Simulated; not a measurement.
Excited configurations of Md: one electron is placed in a higher orbital outside [Rn] 5f13 7s1. The ground configuration is [Rn] 5f13 7s2. All-electron calculation, scalar-relativistic Kohn-Sham, PBE, spin-unpolarised, spherical densities, finite nucleus; Fermi nuclear charge, rms radius 5.89 fm (estimated from 0.836 A^(1/3) + 0.57 fm). Program: a radial shooting solver on a logarithmic mesh with Libxc functionals. Excitation = E - E(ground); binding = E(ion) - E, where the ion is the core of charge +1; n* = 1/sqrt(2 binding) in atomic units, and the quantum defect is n - n*.

\begin{tabular}{lrrrrr}
outer orbital & excitation (eV) & binding (eV) & quantum defect & eigenvalue (eV) & <r> (bohr) \\ \hline
6d & 3.676 & 3.114 & 3.910 & -0.686 & 4.523 \\
6f & 5.869 & 0.922 & 2.158 & -0.431 & 17.03 \\
7p & 3.440 & 3.350 & 4.985 & -1.649 & 5.846 \\
7d & 5.372 & 1.419 & 3.903 & -0.711 & 12.26 \\
7f & 6.148 & 0.642 & 2.397 & -0.367 & 28.77 \\
\end{tabular}

The Delta-SCF ionisation energy is 6.790 eV (NIST Atomic Spectra Database: 6.6 eV, semi-empirical). Self-interaction in the functional shifts the binding energies and quantum defects, so they are the method's values and not measured ones. Spin polarisation and multiplet splitting are left out, so open shells lie too high by an amount that depends on their filling. Spin-orbit splitting is averaged out at the scalar-relativistic level.

Beside tabulated values, note that spin-unpolarised runs miss the spin-polarisation part of the exchange energy of open shells, and scalar-relativistic runs lack spin-orbit coupling.

Cost: 7 timed runs behind this took 0.18 to 0.29 s of wall time each (median 0.21 s), on one thread (processor not recorded).
